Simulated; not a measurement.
Question: The mean radii <r> (bohr) of the occupied orbitals of an atom or ion are listed with their occupations. Calculated with a radial shooting solver on a logarithmic mesh with Libxc functionals: Dirac Kohn-Sham, relativistic LDA (MacDonald-Vosko exchange, VWN5 correlation), spin-unpolarised, spherical densities, finite nucleus; Fermi nuclear charge, rms radius of each element as measured or else 0.836 A^(1/3) + 0.57 fm.

orbital  occ.      <r>
1s1/2       2  0.01041
2s1/2       2  0.04271
2p1/2       2  0.03345
2p3/2       4  0.04621
3s1/2       2   0.1126
3p1/2       2   0.1044
3p3/2       4   0.1271
3d3/2       4   0.1084
3d5/2       6   0.1147
4s1/2       2   0.2417
4p1/2       2   0.2373
4p3/2       4   0.2793
4d3/2       4   0.2707
4d5/2       6   0.2821
4f5/2       6   0.2615
4f7/2       8   0.2668
5s1/2       2   0.4798
5p1/2       2   0.4886
5p3/2       4   0.5717
5d3/2       4   0.6063
5d5/2       6   0.6313
6s1/2       2   0.9590
6p1/2       2    1.011
5f5/2       6   0.7299
5f7/2       7   0.7444
6p3/2       1    1.167

Name the element and its charge.

Answer: Z = 109, meitnerium, charge +13: Mt13+ in [Hg] 5f(5/2: 6, 7/2: 7) 6p(1/2: 2, 3/2: 1). The 1s radius gives Z: for a bare nucleus <r> = (2 gamma + 1)/(2Z) with gamma = sqrt(1 - (Z/c)^2), 0.01015 bohr for Z = 109, and screening makes it slightly larger (0.01041 here). The occupations add up to 96, and the charge is Z minus that.

Cost: the calculation behind this took 0.15 s of wall time on one thread (processor not recorded).
